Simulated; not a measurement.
An input meant for (BeSe)2 ring (Be2Se2) (charge 0, singlet).

```yaml
crystal:
  periodic: [false, false, false]
  atoms:
    - {symbol: Be, position_ang: [-0.638960, -0.409033, 0.656254]}
    - {symbol: Se, position_ang: [0.880975, 0.790274, 1.350151]}
    - {symbol: Be, position_ang: [0.638966, 0.409023, -0.656260]}
    - {symbol: Se, position_ang: [-0.880982, -0.790274, -1.350155]}
basis:
  gaussian: {orbitals: "6-31G*", nuclear_model: gaussian}
hamiltonian: {xc: {name: HF}}
correlation: {method: mp2, frozen_orbitals: {Be: 9}}
accuracy: high
scf: {omitted_lower_state_checks: [starts]}
output: {forces: true}
```

```sh
$ dft run in.yaml --threads 4 --pin off --events-out ev --progress --plain --max-ram 3916MiB
```

Shortened log:

```
Functional definition: HF
Error: "frozen_orbitals" has no count for Se
```

(1) What is wrong with this run?

Answers

(1) Frozen orbitals are typed for one element alone, and the program wants a count for each (the count typed has to fit that element's core, too). The program refused the input.

Timing: the calculation behind this (4 atoms in its input) lasted 0.05 s of wall time on 4 threads of Arm Neoverse V1. The host was shared, so the time is rough. The program was a development build.
